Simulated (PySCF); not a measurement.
Two species compared at the same levels of theory.

First species: C₆H₁₀NPS.
SMILES: `CN(c1c(C)scp1)C`

Second species: C6H8P2S.
SMILES: `p1cc(C)c(SC)pc1`

Levels: PBE0/pcSseg-1 for dipole moment, HOMO energy, LUMO energy and HOMO–LUMO gap; GFN2-xTB for rotational constant A and rotational constant C. Geometries: GFN2-xTB. Each species is one conformer at its optimised geometry, gas phase, non-relativistic unless stated. Electronic properties by PySCF.

The conformers computed, where there is a choice (atom-mapped SMILES and torsion angles):
- `[CH3:1][c:2]1[s:3][cH:4][p:5][c:6]1[N:7]([CH3:8])[CH3:9]`: P5–C6–N7–C8 23°
- `[CH3:1][S:2][c:3]1[p:4][cH:5][p:6][cH:7][c:8]1[CH3:9]`: C1–S2–C3–P4 0°

```
             property   column X   column Y
        dipole moment     1.79 D     1.63 D
          HOMO energy   -6.31 eV   -5.97 eV
          LUMO energy   -1.89 eV   -1.17 eV
        HOMO–LUMO gap    4.42 eV    4.80 eV
rotational constant A  1.737 GHz  1.793 GHz
rotational constant C  0.552 GHz  0.729 GHz
```

**Question.** Which column belongs to which species?

**Answer.** Column X is the second species and column Y the first. The first has 19 atoms and 84 electrons, the second 17 and 90.

**Question.** How does each property change from the first species to the second?

**Answer.** dipole moment +0.16 D; HOMO energy -0.34 eV; LUMO energy -0.72 eV; HOMO–LUMO gap -0.38 eV; rotational constant A -0.056 GHz; rotational constant C -0.177 GHz.

On the first: In atomic units the dipole is 0.64 e·bohr (1 au = 2.5417 D).

On the second: In atomic units the dipole is 0.70 e·bohr (1 au = 2.5417 D). A dipole of 1.79 D is allowed in Cs, and pure rotational transitions are dipole-allowed.

Of two timed runs behind this (PBE0/pcSseg-1 NMR shielding; inputs of 17 to 19 atoms), the shorter took 34 s of wall time and the longer 2 min, on one thread (processor not recorded).
